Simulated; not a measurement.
The numbers below are computed, except where a source is named.
All-electron atom: Mn I in [Ar] 3d5 4s1 4p1 (not the ground configuration).

Code: a radial shooting solver on a logarithmic mesh with Libxc functionals. Model: Dirac Kohn-Sham, PBE, spin-unpolarised, spherical densities, finite nucleus; open shells fill j = l - 1/2 first; Fermi nuclear charge, rms radius 3.7057 fm.

Energy parts (eV):
total: -31515.695
kinetic: 31919.863
electron-nucleus: -75258.263
Hartree: 13235.218
exchange-correlation: -1412.513

Orbitals (lengths in bohr, moments of r in powers of bohr; <r^-3> diverges for s and p1/2):
orbital  occ.  eigenvalue (eV)       <r^4>   <1/r>  <r^-3>
1s1/2       2        -6429.706  0.00006400   24.93       -
2s1/2       2        -745.1653     0.01487   5.323       -
2p1/2       2        -638.3969     0.01120   5.266       -
2p3/2       4        -627.9667     0.01166   5.179   409.1
3s1/2       2         -87.4128       1.140   1.663       -
3p1/2       2         -56.9896       1.599   1.535       -
3p3/2       4         -55.7207       1.666   1.516   50.10
3d3/2       4          -8.3438       10.91   1.137   4.107
3d5/2       1          -8.2248       11.18   1.131   4.036
4s1/2       1          -6.0694       189.6  0.4321       -
4p1/2       1          -2.1331       848.4  0.3071       -
4p3/2       0          -2.0869       884.7  0.3036   1.836

The highest occupied level is 4p1/2 at -2.133 eV. The electron density at the nucleus is 1.317e+04 e/bohr^3.

The calculation behind this took 0.14 s of wall time on one thread (processor not recorded).
